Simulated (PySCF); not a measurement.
C7H15, charge +1, singlet, at a GFN2-xTB geometry (a state made from the parent by changing its charge); B3LYP/STO-3G run with PySCF.

The PySCF input:
```python
from pyscf import gto, scf, dft

mol = gto.Mole()
mol.atom = '''
    C     3.47420869    0.40358862    0.07367201
    C     2.17633791   -0.20739114   -0.43100347
    C     1.07334867   -0.14286950    0.64513119
    C    -0.13220600   -0.86827314    0.37715738
    C    -1.44995206   -0.41770397    0.69334418
    C    -1.88156466    0.23607178   -0.68777411
    C    -3.30521942    0.74619707   -0.54135702
    H     3.88569970   -0.16906613    0.90077847
    H     3.32303395    1.42920165    0.40054664
    H     4.20822244    0.41230443   -0.72717298
    H     1.82786689    0.34838106   -1.30343888
    H     2.34437479   -1.24154110   -0.73347462
    H     1.48960521   -0.69135985    1.51276595
    H     0.89402059    0.87864220    0.99326117
    H    -0.03867985   -1.78912068   -0.19379634
    H    -1.49056726    0.35293871    1.46150057
    H    -2.15876064   -1.22043694    0.89088755
    H    -1.20832081    1.05954441   -0.92267659
    H    -1.82975311   -0.50715884   -1.48241198
    H    -3.38450738    1.49121788    0.24528080
    H    -3.59138228    1.21064241   -1.48376030
    H    -4.00057116   -0.06190781   -0.33331064
'''
mol.basis = 'sto-3g'
mol.charge = 1
mol.verbose = 4
mol.build()

mf = dft.RKS(mol)
mf.xc = 'b3lyp'
mf.kernel()
```

It wrote (shortened):

```
PySCF version 2.14.0

[INPUT] verbose = 4
[INPUT] num. atoms = 22
[INPUT] num. electrons = 56
[INPUT] charge = 1
[INPUT] spin (= nelec alpha-beta = 2S) = 0
[INPUT] symmetry False subgroup None
[INPUT] Mole.unit = angstrom
[INPUT] Symbol           X                Y                Z      unit          X                Y                Z       unit  Magmom
[INPUT]  1 C      3.474208690000   0.403588620000   0.073672010000 AA    6.565302923684   0.762671958791   0.139219921946 Bohr   0.0
[INPUT]  2 C      2.176337910000  -0.207391140000  -0.431003470000 AA    4.112682604408  -0.391912455261  -0.814478517037 Bohr   0.0
[INPUT]  3 C      1.073348670000  -0.142869500000   0.645131190000 AA    2.028335022466  -0.269984226554   1.219121263515 Bohr   0.0
[INPUT]  4 C     -0.132206000000  -0.868273140000   0.377157380000 AA   -0.249833132024  -1.640798435916   0.712724154059 Bohr   0.0
[INPUT]  5 C     -1.449952060000  -0.417703970000   0.693344180000 AA   -2.740012287149  -0.789346104444   1.310230610261 Bohr   0.0
[INPUT]  6 C     -1.881564660000   0.236071780000  -0.687774110000 AA   -3.555641893060   0.446111009939  -1.299704703466 Bohr   0.0
[INPUT]  7 C     -3.305219420000   0.746197070000  -0.541357020000 AA   -6.245959485394   1.410108097253  -1.023016503411 Bohr   0.0
[INPUT]  8 H      3.885699700000  -0.169066130000   0.900778470000 AA    7.342908235305  -0.319488682640   1.702224607205 Bohr   0.0
[INPUT]  9 H      3.323033950000   1.429201650000   0.400546640000 AA    6.279624068132   2.700799695276   0.756923449715 Bohr   0.0
[INPUT] 10 H      4.208222440000   0.412304430000  -0.727172980000 AA    7.952387882849   0.779142452645  -1.374157777384 Bohr   0.0
[INPUT] 11 H      1.827866890000   0.348381060000  -1.303438880000 AA    3.454167814260   0.658344790386  -2.463142503310 Bohr   0.0
[INPUT] 12 H      2.344374790000  -1.241541100000  -0.733474620000 AA    4.430226286435  -2.346172651391  -1.386066151119 Bohr   0.0
[INPUT] 13 H      1.489605210000  -0.691359850000   1.512765950000 AA    2.814945880625  -1.306480770020   2.858713336067 Bohr   0.0
[INPUT] 14 H      0.894020590000   0.878642200000   0.993261170000 AA    1.689454064822   1.660393119485   1.876991581465 Bohr   0.0
[INPUT] 15 H     -0.038679850000  -1.789120680000  -0.193796340000 AA   -0.073094323039  -3.380948088996  -0.366222006543 Bohr   0.0
[INPUT] 16 H     -1.490567260000   0.352938710000   1.461500570000 AA   -2.816763891643   0.666957500657   2.761835808196 Bohr   0.0
[INPUT] 17 H     -2.158760640000  -1.220436940000   0.890887550000 AA   -4.079466378091  -2.306291568902   1.683533477285 Bohr   0.0
[INPUT] 18 H     -1.208320810000   1.059544410000  -0.922676590000 AA   -2.283395401513   2.002248751714  -1.743606056648 Bohr   0.0
[INPUT] 19 H     -1.829753110000  -0.507158840000  -1.482411980000 AA   -3.457732253471  -0.958391309252  -2.801352645974 Bohr   0.0
[INPUT] 20 H     -3.384507380000   1.491217880000   0.245280800000 AA   -6.395792014769   2.817993385255   0.463513535614 Bohr   0.0
[INPUT] 21 H     -3.591382280000   1.210642410000  -1.483760300000 AA   -6.786728917816   2.287782589683  -2.803900601502 Bohr   0.0
[INPUT] 22 H     -4.000571160000  -0.061907810000  -0.333310640000 AA   -7.559983834234  -0.116988805872  -0.629865824004 Bohr   0.0

nuclear repulsion = 305.821479661439
number of shells = 36
number of NR pGTOs = 150
number of NR cGTOs = 50
basis = sto-3g
ecp = {}

******** <class 'pyscf.dft.rks.RKS'> ********
method = RKS
initial guess = minao
damping factor = 0
level_shift factor = 0
DIIS = <class 'pyscf.scf.diis.CDIIS'>
diis_start_cycle = 1
diis_space = 8
diis_damp = 0
SCF conv_tol = 1e-09
SCF conv_tol_grad = None
SCF max_cycles = 50
direct_scf = True
direct_scf_tol = 1e-13
XC library pyscf.dft.libxc version 7.1.2
    S. Lehtola, C. Steigemann, M. J. T. Oliveira, and M. A. L. Marques,  SoftwareX 7, 1–5 (2018)
XC functionals = b3lyp
    P. J. Stephens, F. J. Devlin, C. F. Chabalowski, and M. J. Frisch,  J. Phys. Chem. 98, 11623 (1994)
radial grids:
    Treutler-Ahlrichs [JCP 102, 346 (1995); DOI:10.1063/1.469408] (M4) radial grids

becke partition: Becke, JCP 88, 2547 (1988); DOI:10.1063/1.454033
pruning grids: <function nwchem_prune>
grids dens level: 3
symmetrized grids: False
atomic radii adjust function: <function treutler_atomic_radii_adjust>
small_rho_cutoff = 0
Set gradient conv threshold to 3.16228e-05
Initial guess from minao.
tot grids = 245952
init E= -272.917093256081
  HOMO = -0.33798291639418  LUMO = -0.105463614813743  gap/eV = 6.32717
cycle= 1 E= -272.185930591511  delta_E= 0.731  |g|= 0.327  |ddm|= 5.43
  HOMO = -0.452430806946557  LUMO = -0.36578285437235  gap/eV = 2.35781
cycle= 2 E= -272.148702808812  delta_E= 0.0372  |g|= 0.464  |ddm|= 1.08
  HOMO = -0.464531143344252  LUMO = -0.28714009521985  gap/eV = 4.82706
cycle= 3 E= -272.224837355161  delta_E= -0.0761  |g|= 0.0488  |ddm|= 0.676
  HOMO = -0.470299939409666  LUMO = -0.285612366669684  gap/eV = 5.02560
cycle= 4 E= -272.225513222084  delta_E= -0.000676  |g|= 0.0194  |ddm|= 0.0835
  HOMO = -0.469372534884906  LUMO = -0.286395776278795  gap/eV = 4.97905
cycle= 5 E= -272.225633621873  delta_E= -0.00012  |g|= 0.00239  |ddm|= 0.0273
  HOMO = -0.46933935301987  LUMO = -0.286545912131319  gap/eV = 4.97406
cycle= 6 E= -272.225635514691  delta_E= -1.89e-06  |g|= 0.000658  |ddm|= 0.00398
  HOMO = -0.469307746129763  LUMO = -0.286627897870754  gap/eV = 4.97097
cycle= 7 E= -272.225635647343  delta_E= -1.33e-07  |g|= 8.94e-05  |ddm|= 0.00088
  HOMO = -0.469299729111915  LUMO = -0.286633194163082  gap/eV = 4.97061
cycle= 8 E= -272.225635650223  delta_E= -2.88e-09  |g|= 2.69e-05  |ddm|= 0.00016
  HOMO = -0.469297256607138  LUMO = -0.286634827944697  gap/eV = 4.97050
cycle= 9 E= -272.225635650449  delta_E= -2.26e-10  |g|= 5.03e-06  |ddm|= 4.05e-05
  HOMO = -0.469298657074753  LUMO = -0.286634991026076  gap/eV = 4.97053
Extra cycle  E= -272.225635650453  delta_E= -4.09e-12  |g|= 4.39e-06  |ddm|= 1.39e-05
converged SCF energy = -272.225635650453
```
